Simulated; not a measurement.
Q: Species: neutral livermorium. Configuration: [Rn] 5f14 6d10 7s2 7p4 (a chosen configuration; the ground configuration is not known). All-electron calculation, Dirac Kohn-Sham, PBEsol, spin-unpolarised, spherical densities, finite nucleus; open shells fill j = l - 1/2 first; Fermi nuclear charge, rms radius 6.12 fm (estimated from 0.836 A^(1/3) + 0.57 fm). Program: a radial shooting solver on a logarithmic mesh with Libxc functionals. Some entries of the table are withheld. Estimate them.

| orbital | occ. | eigenvalue (eV) | <r^2> (bohr^2) |
|---|---|---|---|
| 1s1/2 | 2 | -210914.5 | 0.0001239 |
| 2s1/2 | 2 | -43635.20 | 0.001744 |
| 2p1/2 | 2 | -42711.41 | (1) |
| 2p3/2 | 4 | -29400.27 | (2) |
| 3s1/2 | 2 | -11795.70 | 0.01165 |
| 3p1/2 | 2 | -11304.03 | (3) |
| 3p3/2 | 4 | -8065.318 | (4) |
| 3d3/2 | 4 | -7256.223 | 0.01168 |
| 3d5/2 | 6 | -6729.839 | 0.01317 |
| 4s1/2 | 2 | -3435.268 | 0.05239 |
| 4p1/2 | 2 | -3185.235 | 0.05036 |
| 4p3/2 | 4 | -2251.342 | 0.07415 |
| 4d3/2 | 4 | -1854.527 | 0.06989 |
| 4d5/2 | 6 | -1710.084 | 0.07649 |
| 4f5/2 | 6 | -1190.728 | 0.06464 |
| 4f7/2 | 8 | -1147.724 | 0.06750 |
| 5s1/2 | 2 | (5) | 0.1999 |
| 5p1/2 | 2 | -812.6248 | 0.2052 |
| 5p3/2 | 4 | -537.7819 | 0.2974 |
| 5d3/2 | 4 | (6) | 0.3299 |
| 5d5/2 | 6 | (7) | 0.3609 |
| 6s1/2 | 2 | -187.1974 | 0.7942 |
| 6p1/2 | 2 | -143.0748 | (8) |
| 5f5/2 | 6 | -126.9532 | 0.4656 |
| 5f7/2 | 8 | -118.4208 | 0.4876 |
| 6p3/2 | 4 | -80.2990 | (9) |
| 6d3/2 | 4 | -27.9815 | (10) |
| 6d5/2 | 6 | -22.4256 | (11) |
| 7s1/2 | 2 | -20.1141 | 4.414 |
| 7p1/2 | 2 | -9.7672 | 6.393 |
| 7p3/2 | 2 | -3.6034 | 13.65 |

A: 
(1) 2p1/2 <r^2> (bohr^2): 0.001095
(2) 2p3/2 <r^2> (bohr^2): 0.002242
(3) 3p1/2 <r^2> (bohr^2): 0.01006
(4) 3p3/2 <r^2> (bohr^2): 0.01603
(5) 5s1/2 eigenvalue (eV): -928.0002
(6) 5d3/2 eigenvalue (eV): -367.7673
(7) 5d5/2 eigenvalue (eV): -329.9423
(8) 6p1/2 <r^2> (bohr^2): 0.8856
(9) 6p3/2 <r^2> (bohr^2): 1.373
(10) 6d3/2 <r^2> (bohr^2): 2.117
(11) 6d5/2 <r^2> (bohr^2): 2.432

The calculation behind this took 0.2 s of wall time on one thread (processor not recorded).
